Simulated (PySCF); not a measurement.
Intended: yttrium atom (Y), doublet (core potentials on Y), SVWN5/def2-SVP (PySCF).

Here is a job for PySCF.
```python
from pyscf import gto, scf, dft

mol = gto.M(
    atom='''
Y     0.000000    0.000000    0.000000
''',
    basis='def2-svp',
    ecp={'Y': 'def2-svp'},
    charge=0,
    spin=1,
    verbose=4,
)

mf = dft.UKS(mol)
mf.xc = 'lda,vwn'
mf.kernel
print('E =', mf.e_tot)
```

Output, abridged:

```
PySCF version 2.14.0

[INPUT] verbose = 4
[INPUT] num. atoms = 1
[INPUT] num. electrons = 11
[INPUT] charge = 0
[INPUT] spin (= nelec alpha-beta = 2S) = 1
[INPUT] symmetry False subgroup None
[INPUT] Mole.unit = angstrom
[INPUT] Symbol           X                Y                Z      unit          X                Y                Z       unit  Magmom
[INPUT]  1 Y      0.000000000000   0.000000000000   0.000000000000 AA    0.000000000000   0.000000000000   0.000000000000 Bohr   0.0

nuclear repulsion = 0
number of shells = 11
number of NR pGTOs = 57
number of NR cGTOs = 31
basis = def2-svp
ecp = {'Y': 'def2-svp'}
E = 0
```

Why isn't this the intended calculation, and what should change?

mf.kernel was named but not called. No SCF is run; the script ends without an error and prints an energy of 0. Mend: mf.kernel().
```diff
 mf.xc = 'lda,vwn'
-mf.kernel
-print('E =', mf.e_tot)
+mf.kernel()
```
The mended run converges to -38.09040 Eh.
